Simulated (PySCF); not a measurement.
Al2(mu-OMe)2(Cl)4 (C2H6Al2Cl4O2), SMILES C[O][Al]([Cl])[Cl].C[O][Al]([Cl])[Cl] (of the two monomers; the molecule is their bridged dimer), neutral, multiplicity 1.

Geometry: PBE-D3(BJ)/def2-SVP. The isomer is the one that the SMILES or the coordinates give; other isomers of the formula were not compared. The values are those of a single conformer.

Method: PySCF with PBE/def2-SVP.

Symmetry labels are those of the subgroup C2h that the program uses (full group C2h).

### Question
List the valence orbital energies around the gap with their symmetry. (The exact figures need the calculation; the answer reports its results.)

### Answer

| orbital | symmetry | energy (eV) |
|---|---|---|
| HOMO−7 | Bu | -8.02 |
| HOMO−6 | Ag | -7.99 |
| HOMO−5 | Bg | -7.88 |
| HOMO−4 | Au | -7.86 |
| HOMO−3 | Au | -7.67 |
| HOMO−2 | Ag | -7.61 |
| HOMO−1 | Bg | -7.44 |
| HOMO | Bu | -7.38 |
| LUMO | Ag | -1.12 |
| LUMO+1 | Bu | -0.40 |
| LUMO+2 | Au | 0.10 |
| LUMO+3 | Ag | 0.58 |
